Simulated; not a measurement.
`C[CH2][ZnH]` + CH₃SH → `C[S][ZnH]` + ethane at 700 K and 1 bar (ligand exchange at a Zn–C bond).

Gas-phase electronic energies from the program, PBE0-D4/def2-TZVP geometries. CCSD(T)/CBS adds triple-zeta CCSD(T) − MP2 to the extrapolated MP2 energy (def2 sets, frozen cores). This one scheme is used for every species. Scalar relativity is left out up to krypton.

```
      species  CCSD(T)/CBS energy (Eh)  H − E (kJ/mol)  S (J/(mol·K))
`C[CH2][ZnH]`              -1858.07157           243.2          385.1
        CH₃SH               -438.22835           160.2          309.0
  `C[S][ZnH]`              -2216.62619           172.5          392.0
         `CC`                -79.71954           238.1          289.3
```

H − E and S are ideal-gas, rigid-rotor, harmonic terms from PBE0-D4/def2-TZVP. 1 Eh = 2625.50 kJ/mol, R = 8.31446 J/(mol·K).

By hand: ΔE, ΔH, ΔS and ΔG.

ΔE = (-2216.62619) + (-79.71954) − (-1858.07157) − (-438.22835) = -0.04581 Eh = -120.3 kJ/mol. Δ(H − E) = 172.5 + 238.1 − 243.2 − 160.2 = 7.2, so ΔH = -113.1 kJ/mol. ΔS = 392.0 + 289.3 − 385.1 − 309.0 = -12.8 J/(mol·K). ΔG = -113.1 − 700 × (-12.8)/1000 = -104.1 kJ/mol.

By hand: the equilibrium constant, and the temperature at which ΔG would vanish if ΔH and ΔS stayed fixed.

log₁₀ K = −ΔG/(RT ln 10) = 7.8. ΔG = 0 at ΔH/ΔS = 8836 K, far beyond where these terms or the molecules hold.

The number of gas molecules stays the same, so ΔS is small and ΔH decides. A doubt of 5 kJ/mol in ΔE shifts log₁₀ K by 0.4 here. These are equilibria of isolated gas molecules and say nothing of rates. Largest T1 diagnostic: 0.014 (customary marks: 0.02 for closed shells, 0.045 for open ones).

Wall-clock times of runs on species here (6 to 9 atoms): PBE0-D4/def2-TZVP relaxation (4 runs), 2.7 to 11 s each; PBE0-D4/def2-TZVP vibrational analysis (4 runs), 7.5 to 71 s each. They ran on 2 to 4 threads of Arm Neoverse V2 or Intel Xeon 6975P-C (where recorded). Some hosts were shared, and the program was a development build.
